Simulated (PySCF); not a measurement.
Compounds:

A. `O([SiH2]CF)CO[SiH3]`
B. `CC(=O)[Si@@H](C=O)[C@@H](C)F`
C. `InChI=1S/C5H9FO2Si/c1-7-5-2-4(6)3-9-8-5/h2,5H,3,9H2,1H3/t5-/m1/s1`

Spectrum 1. 1H NMR (400 MHz, computed): δ 5.44 (s, 2H), 5.18 (m, 2H), 5.05 (m, 2H), 4.73 (s, 3H). 13C{1H} NMR (computed): δ 89.2 (CH2), 76.6 (CH2).

Spectrum 2. 1H NMR (400 MHz, computed): δ 5.74 (m, 1H), 5.28 (m, 1H), 5.12 (m, 1H), 4.88 (m, 1H), 3.64 (s, 3H), 2.02 (m, 1H), 1.74 (m, 1H). 13C{1H} NMR (computed): δ 171.5 (C), 114.2 (CH), 99.5 (CH), 57.4 (CH3), 12.7 (CH2).

Spectrum 3. 1H NMR (400 MHz, computed): δ 12.32 (m, 1H), 5.31 (m, 1H), 4.83 (m, 1H), 2.62 (s, 3H), 1.64 (m, 3H). 13C{1H} NMR (computed): δ 247.8 (CH), 242.4 (C), 87.1 (CH), 43.9 (CH3), 20.9 (CH3).

PySCF 2.14 calculation with NMR shieldings at PBE0/pcSseg-1/GIAO and geometry: GFN2-xTB; in vacuum, equivalent nuclei averaged, a single conformation, non-relativistic.

Referencing at the same level of theory: 1H (σref 31.72), 13C (σref 186.93) against TMS. Splittings of carbon signals by F and P are missing where no couplings were computed. Where no couplings were computed, multiplicities follow the n + 1 count of equivalent neighbours, and m marks all less simple cases (inequivalent or close neighbours, rings, F or P nearby). Shifts are as computed. Against solution values, carbons near 30 ppm lie about +3 ppm off and those near 130 ppm about +5 ppm. Of 1309 compounds with measured shifts, 239 miss one by over three times the rms of a fit or turn the order of signals round; such compounds aren't used in these exercises.

Q: Which spectrum belongs to which compound?

A: 1–A, 2–C, 3–B.

- Spectrum 1 (A): 2 13C signals; δC 89.2 is an sp3 carbon bearing two oxygens; δC 76.6 is an sp3 CH2 bonded to F and Si.
- Spectrum 2 (C): 5 13C signals; δC 114.2 is an alkene CH; δC 99.5 is an sp3 carbon bearing two oxygens.
- Spectrum 3 (B): 5 13C signals; δC 87.1 is an sp3 CH bonded to F and Si; δC 43.9 is a methyl carbon α to a carbonyl.

Run times: 3 timed runs behind this (PBE0/pcSseg-1 NMR shielding; inputs of 16 to 18 atoms) took 59 to 85 s of wall time each, on one thread of Arm Neoverse N1. The hosts were shared, so the times are rough.
